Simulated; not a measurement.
Species: Rf. Configuration: [Rn] 5f14 6d3 7s1 (not the ground configuration). All-electron calculation, scalar-relativistic Kohn-Sham, PBE, spin-polarised, spherical densities, point nucleus; open shells are filled with parallel spins first (spin-orbit coupling, left out, can overturn this in heavy ions). Program: a radial shooting solver on a logarithmic mesh with Libxc functionals.

Unscreened Slater integrals over Kohn-Sham orbitals (eV). They are taken over the spin-up orbitals.

F0(6d,6d): 8.6597
F2(6d,6d): 4.2691
F4(6d,6d): 2.7360
F0(6d,7s): 7.9606
G2(6d,7s): 3.4207
F0(6d,5f): 11.479
F2(6d,5f): 2.8347
F4(6d,5f): 1.3449
G1(6d,5f): 1.2621
G3(6d,5f): 0.96657
G5(6d,5f): 0.73295
F0(6d,6p): 10.911
F2(6d,6p): 4.5029
G1(6d,6p): 4.5954
G3(6d,6p): 2.8297
F0(7s,7s): 7.5557
F0(7s,5f): 9.6778
G3(7s,5f): 0.42058
F0(7s,6p): 9.3246
G1(7s,6p): 1.0007
F0(5f,5f): 26.175
F2(5f,5f): 13.000
F4(5f,5f): 8.5178
F6(5f,5f): 6.2695
F0(5f,6p): 19.322
F2(5f,6p): 8.0275
G2(5f,6p): 4.7405
G4(5f,6p): 3.5554
F0(6p,6p): 16.653
F2(6p,6p): 9.0632

Derived for the open shells (J is the average intra-shell exchange parameter used in DFT+U). 6d: Racah B = F2/49 - 5 F4/441 = 0.05610 eV, C = 35 F4/441 = 0.2171 eV, C/B = 3.87, F4/F2 = 0.641, J = (F2 + F4)/14 = 0.5004 eV.

Time and hardware: the run behind this took 0.4 s (wall time) on one thread (processor not recorded).
